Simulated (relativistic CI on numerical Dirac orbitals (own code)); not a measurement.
# Line list: Electric-dipole lines, Fl81+

These numbers are calculated, not measured: Dirac-Coulomb-Breit CI, KLI orbitals optimised for each configuration, a model potential for QED, unscaled Slater integrals (own radial code, finite nucleus).

Configuration list (outside the closed core [Ar] 3d10): 4s²4p³, 4s²4p²4d, 4s4p⁴, 4s²4p4d², 4s²4p²4f, 4p⁵, 4s4p³4d, 4s²4p4f², 4s4p³4f, 4s²4p4d4f, 4p³4d², 4s4p²4d², 4p³4f², 4p⁴4d, 4s4p²4d4f, 4p⁴4f. Levels of other configurations are missing.

```csv
λ vac (nm),Lower,Upper,A (s⁻¹),log gf,S velocity/length
0.88074,4s²4p²4d ²D5/2 [3],4s²4p4d² ²F°7/2 [63],3.55e+13,0.52,1.01
0.88394,4s²4p²4d ²D3/2 [2],4s²4p4d² ²D°3/2 [36],1.08e+14,0.70,0.99
0.88623,4s²4p²4f ²F°5/2 [4],4s²4p4d4f ²D3/2 [109],7.38e+13,0.54,0.95
0.88646,4s²4p²4d ²D5/2 [3],4s²4p4d² ²P°3/2 [62],6.35e+13,0.48,0.98
0.88684,4s²4p²4f ²F°5/2 [4],4s²4p4d4f ²F5/2 [108],6.78e+13,0.68,0.98
0.88697,4s²4p²4f ²F°7/2 [5],4s²4p4d4f ²D5/2 [119],7.52e+13,0.73,0.96
0.88786,4s²4p²4d ²D5/2 [3],4s²4p4d² ⁴D°5/2 [61],5.09e+13,0.56,0.99
0.88852,4s²4p³ ²P°3/2 [1],4s²4p²4d ²P1/2 [18],6.82e+13,0.21,1.02
0.88924,4s²4p³ ²P°3/2 [1],4s²4p²4d ²D3/2 [17],8.74e+13,0.62,1.02
0.89017,4s²4p²4d ²D3/2 [2],4s²4p4d² ²P°1/2 [35],5.59e+13,0.12,1.03
0.89063,4s²4p²4f ²F°7/2 [5],4s²4p4d4f ²G9/2 [118],7.01e+13,0.92,1.02
0.89098,4s²4p³ ⁴S°3/2 [6],4s²4p²4d ⁴P1/2 [149],6.16e+13,0.17,1.02
0.89241,4s²4p³ ⁴S°3/2 [6],4s²4p²4d ²F5/2 [148],1.99e+13,0.15,1.02
0.89253,4s²4p³ ²P°3/2 [1],4s²4p²4d ²D5/2 [16],5.78e+13,0.62,1.02
0.89306,4s²4p³ ⁴S°3/2 [6],4s²4p²4d ²D3/2 [146],4.47e+13,0.33,1.02
0.89320,4s²4p²4f ²F°7/2 [5],4s²4p4d4f ²F7/2 [116],7.30e+13,0.84,0.98
0.89432,4s4p⁴ ⁴P5/2 [9],4s4p³4d ⁴P°3/2 [198],3.97e+13,0.28,1.02
0.89467,4s²4p³ ²P°1/2 [8],4s²4p²4d ²D3/2 [154],4.56e+13,0.34,1.02
0.89510,4s²4p²4f ²F°5/2 [4],4s²4p4d4f ²G7/2 [107],7.43e+13,0.85,1.01
0.89651,4s4p⁴ ⁴P5/2 [9],4s4p³4d ²F°7/2 [196],3.06e+13,0.47,1.02
0.89689,4s4p⁴ ⁴P5/2 [9],4s4p³4d ⁴D°5/2 [195],4.08e+13,0.47,1.02
0.89818,4s²4p³ ²D°5/2 [7],4s²4p²4d ²F5/2 [148],2.87e+13,0.32,1.02
0.89822,4s²4p³ ²D°5/2 [7],4s²4p²4d ²F7/2 [147],3.97e+13,0.58,1.02
0.90004,4s²4p²4d ²D5/2 [3],4s²4p²4f ²F°5/2 [55],2.44e+13,0.25,0.99
0.90170,4s²4p²4d ²D5/2 [3],4s²4p²4f ²F°7/2 [54],3.61e+13,0.55,1.00
0.91358,4s²4p²4d ²D3/2 [2],4s²4p4d² ⁴G°5/2 [34],2.41e+13,0.26,1.00
0.95139,4s²4p²4f ²F°5/2 [4],4s4p³4f ²G7/2 [93],1.52e+13,0.22,1.07
0.95250,4s²4p²4d ²D5/2 [3],4s4p³4d ²D°5/2 [44],1.72e+13,0.15,1.02
0.95294,4s²4p³ ²D°5/2 [7],4s4p⁴ ²D3/2 [126],4.28e+13,0.37,1.00
0.95558,4s²4p²4f ²F°5/2 [4],4s4p³4f ²D3/2 [92],2.28e+13,0.10,0.98
0.95605,4s²4p²4f ²F°7/2 [5],4s4p³4f ²D5/2 [104],2.29e+13,0.28,0.98
0.95635,4s²4p²4d ²D3/2 [2],4s4p³4d ²F°5/2 [32],3.39e+13,0.44,1.02
0.95709,4s²4p³ ²P°3/2 [1],4s4p⁴ ²P3/2 [11],3.14e+13,0.24,1.00
0.96084,4s²4p²4f ²F°7/2 [5],4s4p³4f ²G9/2 [102],2.30e+13,0.50,1.04
0.96142,4s²4p²4f ²F°5/2 [4],4s4p³4f ²F5/2 [91],2.08e+13,0.24,1.00
0.96160,4s²4p²4f ²F°7/2 [5],4s4p³4f ²F7/2 [101],2.10e+13,0.37,1.01
0.96730,4s²4p²4d ²D5/2 [3],4s4p³4d ⁴D°7/2 [41],2.08e+13,0.37,1.02
0.96856,4s²4p³ ²D°5/2 [7],4s4p⁴ ²D5/2 [124],2.35e+13,0.30,1.01
2.3018,4s²4p²4d ²G7/2 [15],4s²4p²4f ²H°9/2 [58],4.38e+12,0.54,1.01
2.3567,4s²4p²4d ²D5/2 [16],4s²4p4d² ²F°7/2 [63],4.32e+12,0.46,1.00
2.3695,4s²4p³ ⁴S°3/2 [6],4s²4p²4d ⁴P5/2 [25],4.30e+12,0.34,1.01
2.3938,4s²4p³ ²D°5/2 [7],4s²4p²4d ²F7/2 [27],4.30e+12,0.47,1.01
2.4134,4s4p⁴ ²P3/2 [11],4s4p³4d ²D°5/2 [44],4.02e+12,0.32,1.01
2.4431,4s²4p³ ²P°3/2 [1],4s²4p²4d ²D5/2 [3],2.46e+12,0.12,1.01
2.5027,4s²4p²4d ²F7/2 [27],4s²4p4d² ²G°9/2 [73],4.10e+12,0.59,1.01
```

Terms are leading LS components. Brackets give the number of a level in order of energy, since labels repeat. The list gives strong lines, with weight on those to low levels, among the lowest 200 of 1625 levels, so that lines to higher ones, which can be the strongest, are missing. Levels whose partners in the same complex of configurations lie outside the list can be far off, and so can their lines. Rates are taken at the computed energies, electric ones in the length gauge. A velocity-to-length ratio far from 1 marks an uncertain rate.

At this charge energies of transitions that change n are usually good to better than 1 %, and those within a shell (Δn = 0) to a few per cent.

**Question.** From the table, what is the radiative lifetime of 4s²4p4d² ²F°7/2?

**Answer.** The listed rates from this level add up to about 3.98e+13 s⁻¹, 99 % of its decay; with all channels τ = 2.49e-14 s.

LS names give the leading component of a level, which can be under half, so a name can repeat, a term be missing and a line seem to break the LS rules.

Time and hardware: the calculation behind this needed 1.7 s of wall time on one thread (processor not recorded).
